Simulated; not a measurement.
Reactions of CH7ClOSi2 (`[SiH3]CO[SiH2]Cl`).

Program: an electronic-structure code. Geometries: PBE0-D4/def2-TZVP. ΔE: electronic, gas phase. CCSD(T)/CBS adds triple-zeta CCSD(T) − MP2 to the extrapolated MP2 energy (def2 sets, frozen cores). This one scheme is used for every species. For Se outer-core shells are correlated without core-valence functions, which leaves a few kJ/mol of doubt a bond. Scalar relativity is left out up to krypton. One conformer a species, not always the lowest.

(1) Order these by ΔE at CCSD(T)/CBS, lowest first. (Best estimate.)
A. `[SiH3]CO[SiH2]Cl` + H₂ → `CO[SiH2]Cl` + SiH₄
B. `[SiH3]CO[SiH2]Cl` → `CO[SiH2]Cl` + `[SiH2]`
C. `[SiH3]CO[SiH2]Cl` + `OC([SiH3])S` → `OC([SiH3])([SiH3])S` + `CO[SiH2]Cl`
D. `[SiH3]CO[SiH2]Cl` + `O[SiH](F)[SeH]` → `F[SiH]([SeH])O[SiH3]` + `CO[SiH2]Cl`
E. `[SiH3]CO[SiH2]Cl` + BH₃ → `B[SiH2]OC[SiH3]` + HCl
F. `[SiH3]CO[SiH2]Cl` + `NCCO` → `OCCN[SiH3]` + `CO[SiH2]Cl`
G. `[SiH3]CO[SiH2]Cl` + NH₃ → `NCO[SiH2]Cl` + SiH₄
H. `[SiH3]CO[SiH2]Cl` + H₂O → `O[SiH2]OC[SiH3]` + HCl

Largest T1 diagnostic: 0.014, for `[SiH2]`.

Answers

(1) D (-28.5 kcal/mol), F (-14.9 kcal/mol), A (-9.1 kcal/mol), C (-5.8 kcal/mol), H (+2.3 kcal/mol), G (+5.7 kcal/mol), E (+31.7 kcal/mol), B (+52.1 kcal/mol).

Wall times of runs on species here (2 to 14 atoms): PBE0-D4/def2-TZVP vibrational analysis (14 runs), 0.15 s to 4.9 min each; PBE0-D4/def2-TZVP relaxation (18 runs), 0.15 s to 3.7 min each. They ran on 2 to 4 threads of various AMD EPYC, Arm Neoverse and Intel Xeon processors (where recorded). Some hosts were shared, and the program was a development build.
